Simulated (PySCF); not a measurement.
Rows and methods have been separated. Pair them.

Species: C2H5AsSi.
SMILES with atom numbers: `[CH:1]#[C:2][SiH2:3][AsH2:4]` (hydrogens: H5 on C1; H6, H7 on Si3; H8, H9 on As4)

The closed-shell ground state was solved 5 times with PySCF (density fitting, gas phase), always with PBE0, in these basis sets: 6-31G, STO-3G, aug-cc-pVDZ, cc-pVTZ and pcSseg-0. The structure is a single PBE0-D3(BJ)/def2-SVP conformer in the gas phase; no vibrational or solvent corrections. Relativistic effects, spin–orbit coupling among them, are left out although an element past zinc is present.

```json
{"row": "P", "total energy (Eh)": "-2603.5850", "HOMO (eV)": "-7.38", "LUMO (eV)": "-0.23", "dipole (D)": "0.77"}
{"row": "Q", "total energy (Eh)": "-2574.5216", "HOMO (eV)": "-4.85", "LUMO (eV)": "4.07", "dipole (D)": "1.29"}
{"row": "R", "total energy (Eh)": "-2600.9547", "HOMO (eV)": "-7.60", "LUMO (eV)": "-0.35", "dipole (D)": "0.99"}
{"row": "S", "total energy (Eh)": "-2604.1102", "HOMO (eV)": "-7.50", "LUMO (eV)": "-0.47", "dipole (D)": "0.45"}
{"row": "T", "total energy (Eh)": "-2604.0071", "HOMO (eV)": "-7.50", "LUMO (eV)": "-0.61", "dipole (D)": "0.41"}
```

Q: Which basis belongs to which row?

A: P = 6-31G, Q = STO-3G, R = pcSseg-0, S = cc-pVTZ, T = aug-cc-pVDZ. From the lowest total energy up: cc-pVTZ (207 functions) 0 eV; aug-cc-pVDZ (154 functions) +2.81 eV; 6-31G (68 functions) +14.29 eV; pcSseg-0 (66 functions) +85.87 eV; STO-3G (42 functions) +805.15 eV.

Conformer computed: `[CH:1]#[C:2][SiH2:3][AsH2:4]`: H–As4–Si3–C2 -167°, H–As4–Si3–C2 -74°.

Wall time of the runs with 9 atoms in the input: PBE0/pcSseg-0 NMR shielding, 2.2 s; PBE0/STO-3G NMR shielding, 2.7 s; PBE0/6-31G NMR shielding, 5.4 s; PBE0/aug-cc-pVDZ NMR shielding, 7.1 s; PBE0/cc-pVTZ NMR shielding, 11 s. They ran on one thread of AMD EPYC 9R45 or Arm Neoverse V1. This isn't a like-for-like benchmark. The hosts were shared with other jobs.
